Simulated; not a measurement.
`F[SiH](F)Cl` + `C#C` → `C#C[SiH](F)Cl` + H–F  (formal exchange of groups at the Si–F bond)

Program: an electronic-structure code. Geometries: PBE0-D4/def2-TZVP. ΔE: electronic, gas phase. CCSD(T)/CBS is the MP2 limit (def2-TZVPP, def2-QZVPP) plus CCSD(T) − MP2 in def2-TZVPP, frozen cores. This one scheme is used for every species.

`F[SiH](F)Cl`:

Z-matrix (Å, degrees):
```
Si
F 1 1.577
Cl 1 2.018 2 109.0
F 1 1.577 2 107.6 3 118.1
H 1 1.465 2 109.8 3 -122.4
```

`C#C`:

Cartesian coordinates in Å:
```
C 0.551 0.158 -0.171
C -0.551 -0.158 0.171
H 1.532 0.440 -0.476
H -1.532 -0.440 0.476
```

`C#C[SiH](F)Cl`:

```xyz
7

C     0.350   -1.266   -1.498
C     0.156   -0.522   -0.570
Si   -0.087    0.614    0.815
F    -0.671   -0.198    2.046
Cl   -1.434    2.043    0.294
H     0.517   -1.927   -2.319
H     1.168    1.256    1.231
```

H–F:

Cartesian coordinates in Å:
```
F 0.220 -0.108 -0.389
H -0.220 0.108 0.389
```

```
        species  MP2/def2-TZVPP energy (Eh)
  `F[SiH](F)Cl`                  -949.00953
          `C#C`                   -77.16018
`C#C[SiH](F)Cl`                  -925.79293
            H–F                  -100.33585
```

Task: Work out ΔE.

Result: ΔE = (-925.79293) + (-100.33585) − (-949.00953) − (-77.16018) = 0.04093 Eh = +25.7 kcal/mol. CCSD(T)/CBS gives +26.5 kcal/mol.

Task: What do rigid-rotor, harmonic-oscillator terms from PBE0-D4/def2-TZVP frequencies (298.15 K, 1 bar) make of the CCSD(T)/CBS value? (Estimate.)

Result: The calculation gave: ΔZPE = -0.8 kcal/mol, ΔH = +26.3 kcal/mol, ΔS = 5 J/(mol·K), ΔG = +26.0 kcal/mol.

Largest T1 diagnostic among the species: 0.013.

In def2-TZVPP, CCSD(T) changes the Hartree–Fock value by −4.6 kcal/mol (the triples alone add −0.8 kcal/mol) and MP2 changes it by −5.5 kcal/mol. Leaving LDA and LC-ωPBE aside and taking each functional with its dispersion term where it has one, the values, not all of them listed here, spread over 5.3 kcal/mol, from revPBE-D4 to CAM-B3LYP-D4. The D4 term adds −1.5 kcal/mol with B3LYP and −0.8 kcal/mol with PBE0; it sums over pairs of atoms, weighted by their polarisabilities, and B3LYP, whose exchange is more repulsive, gets the larger term.

B3LYP here is the variant with VWN-RPA as its local correlation; programs differ in this.

Wall times of runs on species here (2 to 7 atoms): revPBE-D4/def2-TZVPP single point (4 runs), 0.15 to 2.5 s each; PBE0-D4/def2-TZVPP single point (4 runs), 0.15 to 3.4 s each; B3LYP-D4/def2-TZVPP single point (4 runs), 0.25 to 4.8 s each; CCSD(T)/def2-QZVPP single point (2 runs), 0.75 to 10 s each; CCSD(T)/def2-TZVPP single point (4 runs), 0.25 to 35 s each; PBE0-D4/def2-TZVP vibrational analysis (4 runs), 1.2 to 80 s each. They ran on 2 threads (processor not recorded). The program was a development build.
